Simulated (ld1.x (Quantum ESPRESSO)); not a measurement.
Configuration tests for technetium (TM)

Tc, norm-conserving Troullier–Martins (Kleinman–Bylander form), made with ld1.x (Quantum ESPRESSO) 7.5 (PBE, scalar-relativistic). Core [Ar] 3d10 4s2, reference 4p6 4d5 5s0 5p0 (charge +2). Waves: 5s (bound, empty): rc 2.10 bohr; 4p (bound): rc 1.65 bohr; 4d (bound): rc 1.80 bohr; 4f channel at -0.15 Ry: rc 2.30 bohr. Local part: all-electron potential smoothed inside 2.20 bohr (lloc = -1). Core correction: Bessel-smoothed model core inside 0.85 bohr.

Energies are relative to the spin-unpolarised reference configuration 4p6 4d5 5s0 5p0; without spin polarisation the order of configurations can differ from experiment. Not all tests gave a result: 1 of 7 tests not solved or not reliable. Left out of the table: 4p6 4d6 5s1 5p0 (solver errors, printed error -1540 eV). The frozen-core shift is the all-electron ΔE with the core orbitals held at their reference shape minus the fully relaxed ΔE.

| valence configuration | charge | ΔE all-electron (eV) | error AE − PS (meV) | frozen-core shift (meV) |
| --- | --- | --- | --- | --- |
| 4p6 4d5 5s2 5p0 | 0 | -23.004 | -82 | -2.8 |
| 4p6 4d5 5s1 5p0 | +1 | -14.851 | -15 | -1.8 |
| 4p6 4d4 5s0 5p0 | +3 | 28.706 | -26 | +16 |
| 4p6 4d3 5s0 5p0 | +4 | 70.741 | -117 | +95 |
| 4p6 4d6 5s0 5p0 | +1 | -16.839 | -14 | +8.2 |
| 4p6 4d4 5s2 5p0 | +1 | -11.362 | -106 | +4.0 |

Levels in the configuration 4p6 4d4 5s2 5p0:

```json
{"level": "4p", "all-electron (eV)": "-56.580", "pseudo (eV)": "-56.954"}
{"level": "4d", "all-electron (eV)": "-16.960", "pseudo (eV)": "-17.175"}
{"level": "5s", "all-electron (eV)": "-12.655", "pseudo (eV)": "-12.643"}
```

These tests converged, but a pseudo level misses the all-electron one widely, so the file describes the atom poorly there or has found another state: 4p6 4d3 5s0 5p0: empty 5s by 3.8 eV (a node warning on the way). A variational frozen-core shift is positive and of second order in the change. This column holds negative values, so the frozen-core run of ld1.x carries numerical noise or an error of first order here, and the column gives no more than the rough size of the effect.

Note: ghost state, extra bound levels that the all-electron valence spectrum of the same l lacks: s at -26.1 eV. A true bound ghost makes a file unfit for plane-wave use.

The run behind this took 6.3 s (wall time) on one thread (processor not recorded).
